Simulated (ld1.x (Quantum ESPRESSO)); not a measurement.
# Building the PAW potential for zinc (Wu–Cohen, scalar-relativistic).

* Element: zinc (Zn)
* Generator: ld1.x (Quantum ESPRESSO) 7.5
* Type: PAW
* Functional: Wu–Cohen
* Relativity: scalar-relativistic
* Frozen core: [Ar]
* Valence charge: 12
* Reference configuration: 3d10 4s2 4p0
* Partial waves: 4s (bound): rcut 1.70, rcutus 2.30 bohr; 4s channel at 0.95 Ry: rcut 1.70, rcutus 2.30 bohr; 4p (bound, empty): rcut 2.35, rcutus 3.80 bohr; 4p channel at 4.55 Ry: rcut 2.35, rcutus 3.80 bohr; 3d (bound): rcut 1.00, rcutus 1.40 bohr; 3d channel at 3.6 Ry: rcut 1.00, rcutus 1.40 bohr
* Local potential: all-electron potential smoothed inside 1.60 bohr (lloc = -1)
* Core correction: Bessel-smoothed model core, default radius (core density twice the valence density)
* Augmentation charge: BESSEL, radius 0.95 bohr

All-electron outer shells of the reference configuration (Wu–Cohen, scalar-relativistic, ld1.x):

| shell | level (eV) | outermost node (bohr) | outermost maximum (bohr) |
| --- | --- | --- | --- |
| 3s | -129.00 | 0.28 | 0.59 |
| 3p | -83.32 | 0.25 | 0.59 |
| 3d | -10.18 | – | 0.56 |
| 4s | -6.02 | 0.85 | 2.09 |
| 4p | -1.06 | 0.92 | 3.00 |

Problem. Estimate the cutoffs (Ry, on a coarse ladder) from which the occupation-weighted sum of valence levels, in a spherical-Bessel basis at the reference potential, stays within 10 and 1 mRy of its value at 400 Ry.

Solution. 55 Ry and 90 Ry.

Problem. Does the potential have ghost states?

Solution. No extra level below or beside the all-electron valence levels (s, p, d, f tested).

Problem. Is the overlap operator S = 1 + Σ q|β⟩⟨β| positive definite (Bessel basis up to 400 Ry)?

Solution. Yes: its lowest eigenvalue is 0.34 (s channel).

Problem. Which valence shell sets the plane-wave cutoff?

Solution. 3d: its level needs 55 Ry to come within 1 mRy, against 6 Ry for 4s.

Problem. Tests: 3d10 4s1 4p0; 3d10 4s0 4p0; 3d9 4s0 4p0; 3d9 4s2 4p1; 3d10 4s1 4p1; 3d9 4s2 4p0; 3d10 4s0 4p2. Which has the largest error in its energy relative to the reference configuration, and how large is it?

Solution. 3d9 4s0 4p0, with -158 meV (all-electron minus pseudo) on +68.82 eV.

The calculation behind this took 1.6 s (wall time) on one thread (processor not recorded).
